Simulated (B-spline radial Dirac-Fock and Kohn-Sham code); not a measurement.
EELS cross sections of the Re M4 (3d3/2) edge

System: atomic rhenium in the configuration [Xe] 4f14 5d5 6s2. The computed values come from a radial atomic solver: the first Born approximation with generalised oscillator strengths from a Dirac-Hartree-Slater potential (longitudinal and transverse terms; continuum final states only, so no white lines or fine structure). The edge is taken at 1949.0 eV (tabulated value).

Edge shape dσ/dE in barn per eV:

```
E − edge (eV)  60 kV, 5 mrad  60 kV, 50 mrad  100 kV, 5 mrad
            1        0.00577           0.183         0.00945
            3        0.00712           0.224          0.0117
            6         0.0118           0.353          0.0195
           10         0.0250           0.708          0.0418
           15         0.0526            1.44          0.0881
           20         0.0816            2.22           0.137
           30          0.117            3.19           0.197
           40          0.136            3.70           0.229
           50          0.147            4.02           0.247
           65          0.151            4.19           0.255
           80          0.149            4.17           0.252
          100          0.144            4.08           0.244
          125          0.137            3.95           0.232
          150          0.129            3.78           0.219
          200          0.115            3.45           0.194
          250          0.101            3.15           0.172
          300         0.0898            2.87           0.153
```

For the first setting the maximum lies 65 eV above the edge, a delayed edge: the centrifugal barrier keeps slow electrons of high angular momentum away from the core. The intensity 300 eV above the edge is 59 % of the maximum.
